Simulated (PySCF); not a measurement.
Isomers of C3H8S. Gas-phase values, no solvent. One relaxed conformer stands for each flexible species; it need not be the lowest. Strings in code marks are SMILES.

The S1–T1 gap (TDA) from two functionals at the same geometries (r2SCAN-D4/def2-TZVP), both in PySCF: PBE-D3(BJ)/def2-TZVP and r2SCAN-D4/def2-TZVP. Excitations are Tamm–Dancoff values on a coarser integration grid. The basis has no diffuse functions, so Rydberg states are missing or too high.

```tsv
species	PBE-D3(BJ)/def2-TZVP (eV)	r2SCAN-D4/def2-TZVP (eV)
`CC(C)S` (C–C–S–H torsion 63°)	0.46	0.63
`CCCS` (C–C–C–S torsion -177°, C–C–S–H torsion -62°)	0.43	0.61
`CCSC` (C–C–S–C torsion 67°)	0.49	0.67
```

Over these rows, drawn at random from the members with no instability flagged (it was tested for open shells, ions and some series alone), PBE minus r2SCAN-D4: mean -0.18 eV, from -0.18 eV to -0.17 eV.
